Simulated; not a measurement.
Question: Spin polarisation of the 4f5 shell in Sm3+. Start: [Xe] 4f(up 2.5, down 2.5); electrons of 4f are moved from spin down to spin up, other shells keep equal spins. All-electron calculation, scalar-relativistic Kohn-Sham, BLYP, spin-polarised, spherical densities, finite nucleus; Fermi nuclear charge, rms radius of each element as measured or else 0.836 A^(1/3) + 0.57 fm. Program: a radial shooting solver on a logarithmic mesh with Libxc functionals. Estimate the energy gained and the exchange splitting at a moment of 5 Bohr magnetons.

Answer: At moment 5 the spin-polarisation energy is -4.612 eV and the 4f exchange splitting 3.669 eV, that is 0.734 eV per Bohr magneton; E = -I m^2/4 would give I = 0.738 eV.

Run times: two timed runs behind this took 0.23 s of wall time each, on one thread (processor not recorded).
